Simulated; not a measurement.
`O[SiH](O)[SiH](F)F` + `CNC` → `CN(C)[SiH](O)O` + `F[SiH2]F`  (cleavage of the Si–Si bond)

Isolated molecules relaxed with PBE0-D4/def2-TZVP; ΔE leaves out vibrations. CCSD(T)/CBS is the MP2 limit (def2-TZVPP, def2-QZVPP) plus CCSD(T) − MP2 in def2-TZVPP, frozen cores. This one scheme is used for every species. Functionals use def2-TZVPP. B3LYP here is the variant with VWN-RPA as its local correlation; programs differ in this. One conformer a species, not always the lowest.

```json
{"level": "PBE0-D4", "ΔE (kJ/mol)": "-88.3", "difference from CCSD(T)/CBS": "15.2"}
{"level": "B3LYP-D4", "ΔE (kJ/mol)": "-96.0", "difference from CCSD(T)/CBS": "7.5"}
{"level": "PBE", "ΔE (kJ/mol)": "-76.4", "difference from CCSD(T)/CBS": "27.1"}
{"level": "HF/def2-TZVPP", "ΔE (kJ/mol)": "-104.0", "difference from CCSD(T)/CBS": "-0.5"}
{"level": "MP2/def2-TZVPP", "ΔE (kJ/mol)": "-115.8", "difference from CCSD(T)/CBS": "-12.3"}
{"level": "SCS-MP2/def2-TZVPP", "ΔE (kJ/mol)": "-112.3", "difference from CCSD(T)/CBS": "-8.8"}
{"level": "CCSD(T)/def2-TZVPP", "ΔE (kJ/mol)": "-106.6", "difference from CCSD(T)/CBS": "-3.1"}
{"level": "SCS-MP2/def2-QZVPP", "ΔE (kJ/mol)": "-110.7", "difference from CCSD(T)/CBS": "-7.2"}
{"level": "MP2/CBS(def2)", "ΔE (kJ/mol)": "-112.7", "difference from CCSD(T)/CBS": "-9.2"}
{"level": "CCSD/CBS(def2)", "ΔE (kJ/mol)": "-102.9", "difference from CCSD(T)/CBS": "0.6"}
{"level": "CCSD(T)/CBS", "ΔE (kJ/mol)": "-103.5", "difference from CCSD(T)/CBS": "0"}
```

Largest T1 diagnostic among the species: 0.012.

From PBE to PBE0 (25 % exact exchange), in def2-TZVPP and without D4, ΔE moves by −8.6 kJ/mol. The D4 term adds −5.9 kJ/mol with B3LYP and −3.3 kJ/mol with PBE0; it sums over pairs of atoms, weighted by their polarisabilities, and B3LYP, whose exchange is more repulsive, gets the larger term.

CCSD(T)/CBS has its own doubt, a few kJ/mol and more with outer-core shells, so smaller differences from it don't rank the levels.

Wall-clock times of runs on species here (5 to 15 atoms): PBE0-D4/def2-TZVPP single point (4 runs), 0.6 to 4.9 s each on 2 to 4 threads, plus one NVIDIA H100 GPU for one of the runs; CCSD(T)/def2-QZVPP single point, 11 s on 4 threads; CCSD(T)/def2-TZVPP single point (4 runs), 1.7 to 31 s each on 2 to 4 threads, plus one NVIDIA H100 GPU for 2 of the runs; PBE0-D4/def2-TZVP vibrational analysis (2 runs), 4.1 to 67 s each on 2 to 4 threads. They ran on AMD EPYC 7R13 or Arm Neoverse V2 (where recorded). Some hosts and some GPUs were shared, so the times are rough. The program was a development build.
